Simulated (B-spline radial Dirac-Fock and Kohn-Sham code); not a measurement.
## Electron momentum distribution of Ds⁷⁰⁺: Compton profiles

System: Ds⁷⁰⁺ in the configuration 1s2 2s2 2p6 3s2 3p6 3d10 4s2 4p6 4d4 (predicted ground configuration).

Level of theory: the impulse approximation on Dirac-Fock orbitals of the configuration average with a finite nucleus; a radial B-spline solver. pz is in atomic units of momentum; subshell profiles are per electron, for a selection of subshells; open shells are spread over both j values by their weights.

```
 pz   J total  J 1s1/2   J 4d3/2   J 4d5/2
  0     1.177  0.00540    0.0381    0.0392
0.8     1.174  0.00540    0.0381    0.0392
  1     1.172  0.00540    0.0381    0.0392
1.2     1.169  0.00539    0.0381    0.0392
1.4     1.166  0.00539    0.0381    0.0392
1.6     1.162  0.00539    0.0381    0.0392
1.8     1.158  0.00539    0.0381    0.0392
  2     1.154  0.00539    0.0381    0.0392
2.5     1.140  0.00539    0.0381    0.0392
  3     1.123  0.00539    0.0381    0.0392
  4     1.079  0.00538    0.0379    0.0390
  5     1.023  0.00537    0.0374    0.0384
  7    0.8867  0.00535    0.0345    0.0351
 10    0.6780  0.00531    0.0247    0.0242
 15    0.4507  0.00521   0.00761   0.00690
 20    0.3168  0.00507   0.00266   0.00272
 30    0.1548  0.00470   0.00210   0.00211
 40   0.08229  0.00425  0.000979  0.000871
 60   0.02955  0.00328  0.000135  9.93e-05
100  0.007790  0.00175  4.80e-06  2.55e-06
```

J(0) = 1.177. The 4p3/2 subshell gives the largest part, 18 %.

Mean momentum ⟨p⟩ by subshell (a.u.): 1s1/2 167, 2s1/2 58.9, 2p1/2 75.2, 2p3/2 51.3, 3s1/2 28.2, 3p1/2 33.3, 3p3/2 26.4, 3d3/2 31.4, 3d5/2 29.8, 4s1/2 16.7, 4p1/2 18.7, 4p3/2 16.2, 4d3/2 18.3, 4d5/2 17.7.

Values without a named source are computed, but for edge energies of neutral atoms, which are taken from tables.
